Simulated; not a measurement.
Cm II, configuration [Rn] 5f7 7s2.

Calculated with a radial shooting solver on a logarithmic mesh with Libxc functionals: non-relativistic Kohn-Sham, PBE, spin-polarised, spherical densities, point nucleus; open shells are filled with parallel spins first (spin-orbit coupling, left out, can overturn this in heavy ions); relativity is left out, which matters for an element this heavy.

Energy parts (hartree):
part                       energy
total                 -28396.9402
kinetic                28391.4987
electron-nucleus      -67331.6148
Hartree                11009.8503
exchange-correlation    -466.6745

Orbitals (lengths in bohr, moments of r in powers of bohr):
| orbital | occ. | eigenvalue (hartree) | <r^4> |
|---|---|---|---|
| 1s down | 1 | -4033.478 | 2.760e-07 |
| 1s up | 1 | -4033.478 | 2.760e-07 |
| 2s up | 1 | -705.9526 | 0.00004289 |
| 2s down | 1 | -705.9495 | 0.00004289 |
| 2p up | 3 | -684.0318 | 0.00002652 |
| 2p down | 3 | -684.0301 | 0.00002652 |
| 3s up | 1 | -180.6729 | 0.001361 |
| 3s down | 1 | -180.6284 | 0.001361 |
| 3p up | 3 | -169.8490 | 0.001175 |
| 3p down | 3 | -169.8082 | 0.001175 |
| 3d up | 5 | -149.6253 | 0.0007433 |
| 3d down | 5 | -149.5954 | 0.0007431 |
| 4s up | 1 | -46.84604 | 0.02551 |
| 4s down | 1 | -46.82983 | 0.02548 |
| 4p up | 3 | -41.77396 | 0.02600 |
| 4p down | 3 | -41.75652 | 0.02596 |
| 4d up | 5 | -32.29751 | 0.02641 |
| 4d down | 5 | -32.27624 | 0.02635 |
| 4f up | 7 | -19.11017 | 0.02534 |
| 4f down | 7 | -19.07596 | 0.02524 |
| 5s up | 1 | -10.59453 | 0.4309 |
| 5s down | 1 | -10.44524 | 0.4266 |
| 5p up | 3 | -8.57819 | 0.5144 |
| 5p down | 3 | -8.42218 | 0.5094 |
| 5d up | 5 | -5.02396 | 0.8087 |
| 5d down | 5 | -4.85576 | 0.8058 |
| 6s up | 1 | -1.79906 | 10.57 |
| 6s down | 1 | -1.69383 | 11.48 |
| 6p up | 3 | -1.22300 | 17.19 |
| 6p down | 3 | -1.14046 | 19.15 |
| 5f up | 7 | -0.91666 | 4.027 |
| 5f down | 0 | -0.75358 | 4.873 |
| 7s up | 1 | -0.34097 | 432.3 |
| 7s down | 1 | -0.33057 | 471.7 |

The highest occupied level is 7s down at -8.995 eV. The configuration is held as typed, so some empty levels lie below it. Spin moment in Bohr magnetons: 7. The electron density at the nucleus is 6.396e+05 e/bohr^3. The spin density at the nucleus is 0.613 e/bohr^3 (1s 0.006, 2s -0.468, 3s -1.168, 4s 0.182, 5s -4.864, 6s 6.220, 7s 0.704).

The run behind this took 0.49 s of wall time on one thread (processor not recorded).
